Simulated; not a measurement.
Values are calculated unless marked as measured or tabulated.
Species: La II. Configuration: [Kr] 4d10 5s1 5p6 5d2 6s1 (not the ground configuration). Level of theory: Dirac Kohn-Sham, PBE, spin-unpolarised, spherical densities, finite nucleus; open shells fill j = l - 1/2 first; Fermi nuclear charge, rms radius 4.855 fm (a radial shooting solver on a logarithmic mesh with Libxc functionals).

Normalised radial functions P(r) = r R(r) (large component), r in bohr:

r	6p1/2
0.002621	0.0021
0.003051	0.0026
0.003552	0.0032
0.004168	0.0041
0.004852	0.0051
0.005649	0.0063
0.006629	0.0079
0.007717	0.0099
0.008984	0.0123
0.01054	0.0155
0.01227	0.0192
0.0144	0.0238
0.01677	0.0290
0.01952	0.0351
0.02291	0.0422
0.02667	0.0494
0.03105	0.0568
0.03643	0.0639
0.04241	0.0692
0.04938	0.0717
0.05794	0.0698
0.06746	0.0622
0.07916	0.0467
0.09216	0.0242
0.1073	-0.0048
0.1259	-0.0395
0.1466	-0.0714
0.1706	-0.0955
0.2002	-0.1045
0.2331	-0.0911
0.2735	-0.0517
0.3185	0.0055
0.3707	0.0705
0.4351	0.1287
0.5065	0.1554
0.5896	0.1405
0.6919	0.0769
0.8055	-0.0178
0.9377	-0.1229
1.1	-0.2143
1.281	-0.2563
1.503	-0.2353
1.75	-0.1505
2.038	-0.0151
2.391	0.1551
2.784	0.3127
3.24	0.4394
3.803	0.5170
4.427	0.5269
5.154	0.4783
6.048	0.3833
7.041	0.2752
8.262	0.1678
9.619	0.0898
11.2	0.0408
13.14	0.0146
15.3	0.0045

6p1/2 (empty): eigenvalue -5.821 eV, 4 radial nodes at r = 0.105, 0.314, 0.785, 2.07 bohr, <r> = 4.77 bohr, 90 % of the charge inside 6.91 bohr.

Run time: the run behind this took 0.11 s of wall time on one thread (processor not recorded).
